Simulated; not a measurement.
`BOC[SiH3]` + `CBr` → `[SiH3]CCBr` + `BO` at 400 K and 1 bar (formal exchange of groups at a C–O bond).

Gas-phase electronic energies from the program, PBE0-D4/def2-TZVP geometries. CCSD(T)/CBS adds triple-zeta CCSD(T) − MP2 to the extrapolated MP2 energy (def2 sets, frozen cores). This one scheme is used for every species. For Br outer-core shells are correlated without core-valence functions, which leaves a few kJ/mol of doubt a bond. Scalar relativity is left out up to krypton. Each species was taken in one conformer, which may not be the lowest.

```json
{"species": "`BOC[SiH3]`", "CCSD(T)/CBS energy (Eh)": "-431.31867", "H − E (kJ/mol)": "236.2", "S (J/(mol·K))": "355.2"}
{"species": "`CBr`", "CCSD(T)/CBS energy (Eh)": "-2613.17401", "H − E (kJ/mol)": "113.0", "S (J/(mol·K))": "259.0"}
{"species": "`[SiH3]CCBr`", "CCSD(T)/CBS energy (Eh)": "-2942.71474", "H − E (kJ/mol)": "243.2", "S (J/(mol·K))": "374.2"}
{"species": "`BO`", "CCSD(T)/CBS energy (Eh)": "-101.80414", "H − E (kJ/mol)": "108.2", "S (J/(mol·K))": "244.0"}
```

H − E and S are ideal-gas, rigid-rotor, harmonic terms from PBE0-D4/def2-TZVP, for one conformer and one mirror image of each species. 1 Eh = 2625.50 kJ/mol, R = 8.31446 J/(mol·K).

Question: By hand: ΔE, ΔH, ΔS and ΔG.

Answer: ΔE = (-2942.71474) + (-101.80414) − (-431.31867) − (-2613.17401) = -0.02620 Eh = -68.8 kJ/mol. Δ(H − E) = 243.2 + 108.2 − 236.2 − 113.0 = 2.2, so ΔH = -66.6 kJ/mol. ΔS = 374.2 + 244.0 − 355.2 − 259.0 = 4.0 J/(mol·K). ΔG = -66.6 − 400 × (4.0)/1000 = -68.2 kJ/mol.

Question: By hand: the equilibrium constant, and the temperature at which ΔG would vanish if ΔH and ΔS stayed fixed.

Answer: log₁₀ K = −ΔG/(RT ln 10) = 8.9. ΔH and −TΔS have one sign here, so there is no such temperature. One of them is within its doubt of zero, so this could turn.

The number of gas molecules stays the same, so ΔS is small and ΔH decides. A doubt of 5 kJ/mol in ΔE shifts log₁₀ K by 0.7 here. Other conformers and mirror images would add mixing entropy, several J/(mol·K) or more a flexible species. These are equilibria of isolated gas molecules and say nothing of rates. Largest T1 diagnostic: 0.014 (customary marks: 0.02 for closed shells, 0.045 for open ones).

Wall times of runs on species here (5 to 11 atoms): PBE0-D4/def2-TZVP relaxation (4 runs), 3.9 to 38 s each; PBE0-D4/def2-TZVP vibrational analysis (4 runs), 13 s to 2.8 min each. They ran on 2 to 4 threads of Arm Neoverse V1 or Arm Neoverse V2 (where recorded). Some hosts were shared, so the times are rough. The program was a development build.
